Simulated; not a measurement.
Consider the substitution at a C–Si bond: `C[Si](O)(F)F` + `[CH3][GeH]([OH])[SeH]` → `C[O][GeH]([CH3])[SeH]` + `O[SiH](F)F`.

Program: an electronic-structure code. Geometries: PBE0-D4/def2-TZVP. ΔE: electronic, gas phase. CCSD(T)/CBS is the MP2 limit (def2-TZVPP, def2-QZVPP) plus CCSD(T) − MP2 in def2-TZVPP, frozen cores. Functionals use def2-TZVPP. B3LYP here is the variant with VWN-RPA as its local correlation; programs differ in this. For Ge, Se outer-core shells are correlated without core-valence functions, which leaves a few kJ/mol of doubt a bond. Scalar relativity is left out up to krypton. One conformer a species, not always the lowest.

| level | ΔE (kcal/mol) | difference from CCSD(T)/CBS |
| --- | --- | --- |
| PBE-D4 | 27.1 | -0.3 |
| r2SCAN-D4 | 28.3 | 0.9 |
| ωB97X-V | 26.5 | -0.9 |
| B3LYP | 26.6 | -0.8 |
| HF/def2-TZVPP | 25.4 | -2.0 |
| CCSD/def2-TZVPP | 26.7 | -0.7 |
| CCSD(T)/def2-TZVPP | 26.5 | -0.9 |
| HF/def2-QZVPP | 25.3 | -2.1 |
| MP2/CBS(def2) | 28.3 | 0.9 |
| CCSD/CBS(def2) | 27.5 | 0.1 |
| CCSD(T)/CBS | 27.4 | 0 |

Largest T1 diagnostic among the species: 0.011.

In def2-TZVPP, CCSD(T) changes the Hartree–Fock value by +1.1 kcal/mol (the triples alone add −0.2 kcal/mol) and MP2 changes it by +2.0 kcal/mol.

CCSD(T)/CBS has its own doubt, a few kJ/mol and more with outer-core shells, so smaller differences from it don't rank the levels.

Wall-clock times of runs on species here (6 to 13 atoms): PBE-D4/def2-TZVPP single point (4 runs), 1.6 to 12 s each on 2 to 4 threads, plus one NVIDIA H100 GPU for one of the runs; PBE0-D4/def2-TZVP vibrational analysis (2 runs), 49 to 72 s each on 2 to 4 threads. They ran on various AMD EPYC and Arm Neoverse processors (where recorded). Some hosts and some GPUs were shared, and the program was a development build.
